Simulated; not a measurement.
Am4+, configuration [Rn] 5f5. Method: scalar-relativistic Kohn-Sham, PBEsol, spin-polarised, spherical densities, finite nucleus; open shells are filled with parallel spins first (spin-orbit coupling, left out, can overturn this in heavy ions); Fermi nuclear charge, rms radius 5.9048 fm; computed with a radial shooting solver on a logarithmic mesh with Libxc functionals.

Unscreened Slater integrals over Kohn-Sham orbitals (eV). They are taken over the spin-up orbitals. Empty in this configuration: 6d.

| integral | value |
|---|---|
| F0(5f,5f) | 20.963 |
| F2(5f,5f) | 10.535 |
| F4(5f,5f) | 6.9029 |
| F6(5f,5f) | 5.0742 |
| F0(5f,6p) | 16.942 |
| F2(5f,6p) | 7.6609 |
| G2(5f,6p) | 4.9966 |
| G4(5f,6p) | 3.7340 |
| F0(5f,6s) | 19.197 |
| G3(5f,6s) | 6.1165 |
| F0(5f,5d) | 24.254 |
| F2(5f,5d) | 11.632 |
| F4(5f,5d) | 7.5219 |
| G1(5f,5d) | 13.864 |
| G3(5f,5d) | 8.5832 |
| G5(5f,5d) | 6.1317 |
| F0(5f,6d) | 13.371 |
| F2(5f,6d) | 4.7916 |
| F4(5f,6d) | 2.6248 |
| G1(5f,6d) | 2.5584 |
| G3(5f,6d) | 2.0410 |
| G5(5f,6d) | 1.5766 |
| F0(6p,6p) | 15.089 |
| F2(6p,6p) | 8.3092 |
| F0(6p,6s) | 16.343 |
| G1(6p,6s) | 10.254 |
| F0(6p,5d) | 18.292 |
| F2(6p,5d) | 6.2457 |
| G1(6p,5d) | 1.8310 |
| G3(6p,5d) | 1.7660 |
| F0(6p,6d) | 12.539 |
| F2(6p,6d) | 6.2709 |
| G1(6p,6d) | 6.9649 |
| G3(6p,6d) | 4.4304 |
| F0(6s,6s) | 18.166 |
| F0(6s,5d) | 21.307 |
| G2(6s,5d) | 3.7100 |
| F0(6s,6d) | 13.113 |
| G2(6s,6d) | 3.5976 |
| F0(5d,5d) | 29.789 |
| F2(5d,5d) | 15.791 |
| F4(5d,5d) | 10.773 |
| F0(5d,6d) | 14.008 |
| F2(5d,6d) | 3.4388 |
| F4(5d,6d) | 1.5300 |
| G0(5d,6d) | 0.63718 |
| G2(5d,6d) | 0.83694 |
| G4(5d,6d) | 0.72208 |
| F0(6d,6d) | 11.112 |
| F2(6d,6d) | 6.0619 |
| F4(6d,6d) | 4.1191 |

Derived for the open shells (J is the average intra-shell exchange parameter used in DFT+U). 5f: F4/F2 = 0.655, F6/F2 = 0.482, J = (286 F2 + 195 F4 + 250 F6)/6435 = 0.8746 eV.

Cost: the calculation behind this took 0.45 s of wall time on one thread of Arm Neoverse N1. The host was shared with other jobs.
